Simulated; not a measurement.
Species: Hs II. Configuration: [Rn] 5f14 6d5 7s2.

Calculated with a radial shooting solver on a logarithmic mesh with Libxc functionals: scalar-relativistic Kohn-Sham, exchange-only r2SCAN, spin-polarised, spherical densities, finite nucleus; open shells are filled with parallel spins first (spin-orbit coupling, left out, can overturn this in heavy ions); meta-GGA in the generalised Kohn-Sham scheme; Fermi nuclear charge, rms radius 5.97 fm (estimated from 0.836 A^(1/3) + 0.57 fm).

Energy parts (eV):
part                   energy
total             -1157118.11
kinetic            1486496.87
electron-nucleus  -3042743.37
Hartree             416238.71
exchange            -17110.31

Orbitals (lengths in bohr, moments of r in powers of bohr):
orbital  occ.  eigenvalue (eV)      <r^2>
1s down     1        -174311.7  0.0001598
1s up       1        -174311.7  0.0001598
2s up       1        -34906.06   0.002333
2s down     1        -34905.85   0.002333
2p up       3        -26893.13   0.002341
2p down     3        -26892.94   0.002341
3s up       1        -9279.518    0.01509
3s down     1        -9279.502    0.01509
3p up       3        -7123.952    0.01763
3p down     3        -7123.931    0.01763
3d up       5        -5707.084    0.01499
3d down     5        -5706.975    0.01499
4s up       1        -2606.004    0.06764
4s down     1        -2605.876    0.06765
4p up       3        -1905.725    0.08375
4p down     3        -1905.638    0.08375
4d up       5        -1363.297    0.09044
4d down     5        -1363.171    0.09044
4f up       7        -844.9584    0.08293
4f down     7        -844.8276    0.08292
5s up       1        -653.7828     0.2677
5s down     1        -653.3657     0.2678
5p up       3        -425.5025     0.3530
5p down     3        -425.1733     0.3532
5d up       5        -231.3498     0.4603
5d down     5        -231.0766     0.4598
6s up       1        -115.7707      1.196
6s down     1        -114.1988      1.167
6p up       3         -58.5358      1.911
6p down     3         -54.9424      1.836
5f up       7         -52.5793     0.7628
5f down     7         -51.8579     0.7429
7s up       1         -16.3755      7.257
6d up       5         -14.9905      4.307
7s down     1         -12.8370      8.814
6d down     0         -10.1840      4.917

The highest occupied level is 7s down at -12.837 eV. Spin moment in Bohr magnetons: 5. For comparison, the ionisation energy in NIST's Atomic Spectra Database is 18.2 eV (semi-empirical). In exact Kohn-Sham theory the highest level is minus the ionisation energy, but local and semilocal functionals leave it too shallow, through self-interaction and a potential that decays too fast; potentials with the right tail come closer. The electron density at the nucleus is 2.82e+07 e/bohr^3 (large components only). The density falls to 0.001 e/bohr^3 at r = 4.32 bohr. Summed over all electrons, <r^2> = 72.01 bohr^2, which gives a Langevin (diamagnetic) susceptibility term of -57 x 10^-6 cm^3/mol.

Run time: the calculation behind this took 0.32 s of wall time on one thread of Arm Neoverse V2. The host was shared with other jobs, which can slow a run.
